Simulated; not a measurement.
Reactions of `FC=N[SiH3]`.

Program: an electronic-structure code. Geometries: PBE0-D4/def2-TZVP. ΔE: electronic, gas phase. CCSD(T)/CBS is the MP2 limit (def2-TZVPP, def2-QZVPP) plus CCSD(T) − MP2 in def2-TZVPP, frozen cores. This one scheme is used for every species. Double bonds are as drawn, so ΔE can hold a change between cis and trans. DFT in def2-TZVPP. B3LYP here is the variant with VWN-RPA as its local correlation; programs differ in this. Each species was taken in one conformer, which may not be the lowest.

| reaction | MP2/CBS(def2) (eV) | B3LYP-D4 (eV) | PBE-D4 (eV) | r2SCAN-D4 (eV) | CCSD(T)/CBS(def2) (eV) |
| --- | --- | --- | --- | --- | --- |
| `F/C=N/[SiH3]` → `FC1N[SiH2]1` | 1.01 | 1.14 | 0.93 | 1.02 | 1.05 |
| `F/C=N/[SiH3]` + `[BH2][AlH][O][SiH2]C` → `[BH2][AlH][O][SiH3]` + `C[SiH2]/N=C/F` | -0.02 | 0.00 | 0.00 | 0.00 | -0.01 |
| `F/C=N/[SiH3]` → `N=CF` + `[SiH2]` | 3.18 | 2.91 | 2.92 | 3.15 | 2.93 |
| `F/C=N/[SiH3]` + `OCS[SiH2]S` → `[SiH3]S[SiH2]S` + `OC/N=C\F` | -0.10 | -0.07 | -0.11 | -0.11 | -0.13 |
| `F/C=N/[SiH3]` + `C=N` → `C=N/C=N/[SiH3]` + H–F | -0.30 | -0.12 | -0.14 | -0.10 | -0.21 |
| `F/C=N/[SiH3]` + `BC` → `CB[SiH3]` + `N=CF` | 0.79 | 0.69 | 0.51 | 0.64 | 0.67 |
| `F/C=N/[SiH3]` + `OBS` → `OBS[SiH3]` + `N=CF` | -0.04 | -0.01 | -0.11 | -0.05 | -0.05 |
| `F/C=N/[SiH3]` + `C=NBC` → `C=NB[SiH3]` + `C/N=C\F` | 1.30 | 1.15 | 0.98 | 1.13 | 1.18 |
| `F/C=N/[SiH3]` + `C[C@H]1[SiH2][C@@H]1Cl` → `C[SiH2]/N=C/F` + `ClC1C[SiH2]1` | -0.49 | -0.48 | -0.48 | -0.52 | -0.49 |
| `F/C=N/[SiH3]` → `N=C(F)[SiH3]` | 0.65 | 0.60 | 0.52 | 0.58 | 0.58 |

Largest T1 diagnostic: 0.017, for `C=NB[SiH3]`.

Wall-clock times of runs on species here (2 to 13 atoms): PBE-D4/def2-TZVPP single point (23 runs), 0.2 to 5 s each; r2SCAN-D4/def2-TZVPP single point (23 runs), 0.5 to 7.5 s each; PBE0-D4/def2-TZVP relaxation (23 runs), 0.76 to 81 s each; PBE0-D4/def2-TZVP vibrational analysis (19 runs), 0.9 s to 11 min each. They ran on 2 to 4 threads of various AMD EPYC, Arm Neoverse and Intel Xeon processors (where recorded). Some hosts were shared, so the times are rough. The program was a development build.
